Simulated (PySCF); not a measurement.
NMR data simulated for an unnamed compound:

1H NMR (400 MHz, computed): δ 5.63 (br s, 1H), 5.43 (s, 1H), 5.20 (m, 2H), 5.18 (m, 2H), 2.08 (s, 3H).

13C{1H} NMR (computed): δ 176.7 (C), 170.9 (C), 103.9 (CH), 78.4 (CH2), 26.2 (CH3).

PySCF 2.14.0 with density-fitted response routines calculation with geometry: GFN2-xTB and σ from GIAO-PBE0/pcSseg-1; averaged over atoms made equivalent by symmetry, fast rotation or ring inversion, a single conformation, in vacuum, non-relativistic Hamiltonian.

δ = σ(ref) − σ, references computed at the same level: 1H and 13C against TMS.

Which of these does the molecule contain: a carboxylic acid, a CH3CH2 unit, an OH group, a Si–H bond, a (CH3)2CH unit, an ester?

Results:


- A carboxylic acid: yes (δC 170.9; δH 5.63 (br s)).
- A CH3CH2 unit: no.
- An OH group: yes (δH 5.63 (br s)).
- A Si–H bond: yes (δH 5.20 (m)).
- A (CH3)2CH unit: no.
- An ester: no.

The data belong to `InChI=1S/C5H9FO3Si/c1-4(2-5(7)8)9-10-3-6/h2H,3,10H2,1H3,(H,7,8)/b4-2-`; they needn't prove each group on their own.

Carbon signals by region: 2 in the far downfield region (above 160 ppm), 1 in the sp2 and nitrile region (100–160 ppm), 1 at 50–100 ppm, 1 below 50 ppm. Above 160 ppm: 176.7, alkene carbon bearing oxygen, 170.9, carboxylic acid carbon.

Exchangeable OH/NH protons stand at their gas-phase positions; hydrogen bonding in a real sample shifts them, mostly to higher δ. Splittings by 19F in the carbon and heteronuclear signals aren't shown, as no couplings were computed. Shifts are as computed. Against solution values, carbons near 30 ppm lie about +3 ppm off and those near 130 ppm about +5 ppm. Of 1211 compounds with measured shifts, 218 miss one by over three times the rms of a fit or turn the order of signals round; such compounds aren't used in these exercises. Hydrogen bonding in solution deshields acid and N–H amide carbonyl carbons by as much as 10 ppm beyond these values. Multiplicities follow the n + 1 count of equivalent neighbours, as no J values were calculated; m marks all less simple cases, F and P coupling included.

The PBE0/pcSseg-1 NMR shielding run behind this (19 atoms in its input) took 39 s of wall time on one thread of Arm Neoverse V2, with a peak memory of 1.1 GiB. The host was shared with other jobs.
